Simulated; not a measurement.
Reactions of `C[Se]B(F)F`.

Program: an electronic-structure code. Geometries: PBE0-D4/def2-TZVP. ΔE: electronic, gas phase. CCSD(T)/CBS is the MP2 limit (def2-TZVPP, def2-QZVPP) plus CCSD(T) − MP2 in def2-TZVPP, frozen cores. This one scheme is used for every species. Functionals use def2-TZVPP. def2 core potentials past Kr. For Se, Zr outer-core shells are correlated without core-valence functions, which leaves a few kJ/mol of doubt a bond. Scalar relativity is left out up to krypton. One conformer a species, not always the lowest.

```tsv
reaction	ωB97M-V (kcal/mol)	ωB97X-V (kcal/mol)	PBE-D4 (kcal/mol)
`C[Se]B(F)F` + `CC=N` → `C[Se]CC=N` + `FBF`	21.9	21.9	22.5
`C[Se]B(F)F` + `[OH][Al]([OH])[O][SiH3]` → `C[O][Al]([OH])[O][SiH3]` + `FB(F)[SeH]`	13.5	12.8	13.8
`C[Se]B(F)F` + `O[SiH2]F` → `C[Se][SiH](O)F` + `FBF`	-3.4	-3.0	-3.2
`C[Se]B(F)F` + acetaldehyde → `C[Se]C(C)=O` + `FBF`	13.2	13.2	10.5
`C[Se]B(F)F` + NH₃ → `NB(F)F` + `C[SeH]`	-14.0	-13.7	-11.6
`C[Se]B(F)F` + `C=NC` → `C/N=C\[Se]C` + `FBF`	16.6	16.5	14.0
`C[Se]B(F)F` + `CBF` → `C[Se]B(C)F` + `FBF`	-3.4	-3.3	-3.8
`C[Se]B(F)F` + `[OH][Zr]([OH])([Cl])[c]1ccccc1` → `C[O][Zr]([OH])([Cl])[c]1ccccc1` + `FB(F)[SeH]`	9.9	9.2	9.4
`C[Se]B(F)F` + H–F → boron trifluoride + `C[SeH]`	-20.3	-20.0	-16.9
`C[Se]B(F)F` + silanol → `C[Se][SiH2]O` + `FBF`	-2.9	-2.5	-2.6
```

(1) Give the CCSD(T)/CBS values in the same order. (An estimate is asked.)

Largest T1 diagnostic: 0.015, for `C[O][Zr]([OH])([Cl])[c]1ccccc1`.

Results:

(1) The program gave: 21.0, 14.7, -3.5, 12.6, -12.6, 15.6, -4.2, 10.3, -18.3, -3.4 kcal/mol.

Wall-clock times of runs on species here (2 to 20 atoms): PBE0-D4/def2-TZVPP single point (24 runs), 0.15 to 6.5 s each on 2 to 4 threads, plus one NVIDIA H100 GPU for 3 of the runs; PBE0-D4/def2-TZVP vibrational analysis (16 runs), 1.2 s to 5.4 min each on 2 to 4 threads, plus one NVIDIA H100 GPU for one of the runs. They ran on various AMD EPYC, Arm Neoverse and Intel Xeon processors (where recorded). Some hosts and some GPUs were shared with other jobs. The program was a development build.
